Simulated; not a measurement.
Compare A (`C[SiH](C)[AlH][Cl]`) with its isomer B (`[SiH3][AlH][CH2]CCl`).

Calculated with an electronic-structure code (gas phase, PBE0-D4/def2-TZVP geometries, no zero-point term in ΔE). CCSD(T)/CBS adds triple-zeta CCSD(T) − MP2 to the extrapolated MP2 energy (def2 sets, frozen cores). DFT in def2-TZVPP. B3LYP here is the variant with VWN-RPA as its local correlation; programs differ in this. Each species was taken in one conformer, which may not be the lowest.

**Question.** Which is lower in electronic energy at CCSD(T)/CBS, and by how much? (Estimate.)

**Answer.** Computed: A, by 64.5 kcal/mol.

**Question.** Give E(B) − E(A) in kcal/mol with PBE0-D4, CCSD(T)/def2-TZVPP, CCSD/def2-TZVPP, B3LYP, HF/def2-TZVPP, B3LYP-D4, PBE-D4. (Best estimate.)

**Answer.** The calculation gave: PBE0-D4 63.7, CCSD(T)/def2-TZVPP 63.7, CCSD/def2-TZVPP 64.2, B3LYP 63.4, HF/def2-TZVPP 65.6, B3LYP-D4 63.6, PBE-D4 62.0. None reverses the order clearly.

Largest T1 diagnostic: 0.011.

From PBE to PBE0 (25 % exact exchange), in def2-TZVPP and without D4, E(B) − E(A) moves by +1.8 kcal/mol.

Wall times of runs on species here (13 atoms): PBE-D4/def2-TZVPP single point (2 runs), 3.6 s each; CCSD(T)/def2-TZVPP single point (2 runs), 4.8 min each. They ran on 4 threads of Arm Neoverse V1. The hosts were shared with other jobs. The program was a development build.
